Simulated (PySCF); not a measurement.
The PySCF input:
```python
from pyscf import gto, scf, dft

mol = gto.M(
    atom='''
B     0.408973   -0.584424    0.950834
F     0.418039    0.246912    1.971236
H     0.575514   -1.718451    1.210492
C     0.237699   -0.007873   -0.516674
C    -0.625764    1.260489   -0.573626
C    -0.265792   -1.037079   -1.534918
H     1.252083    0.284444   -0.829908
H    -0.612944    1.689982   -1.573615
H    -1.656331    1.025158   -0.316297
H    -0.259857    2.004714    0.129019
H     0.371675   -1.917431   -1.539596
H    -0.276604   -0.612056   -2.536732
H    -1.277607   -1.349665   -1.287346
''',
    basis='pcseg-0',
    charge=0,
    spin=0,
    verbose=4,
    max_memory=1800,
)

mf = dft.RKS(mol)
mf.xc = 'pbe'
mf = mf.density_fit(auxbasis='def2-universal-jkfit')
mf.kernel()
```

### Question
Estimate the HOMO-LUMO gap that DF-PBE/pcseg-0 run with PySCF returns for this input.

### Answer
5.46 eV

### Question
What is the computed total energy (DF-PBE/pcseg-0)?

### Answer
-242.9299 Eh

### Question
What nuclear repulsion energy does DF-PBE/pcseg-0 give?

### Answer
169.0996 Eh

### Question
Predict the Mulliken (on the basis functions themselves) charges in atom order from DF-PBE/pcseg-0.

### Answer
B1 0.62, F2 -0.25, H3 -0.02, C4 -0.77, C5 -0.55, C6 -0.54, H7 0.25, H8 0.21, H9 0.21, H10 0.22, H11 0.21, H12 0.21, H13 0.21

### Question
What number of basis functions does DF-PBE/pcseg-0 give?

### Answer
61
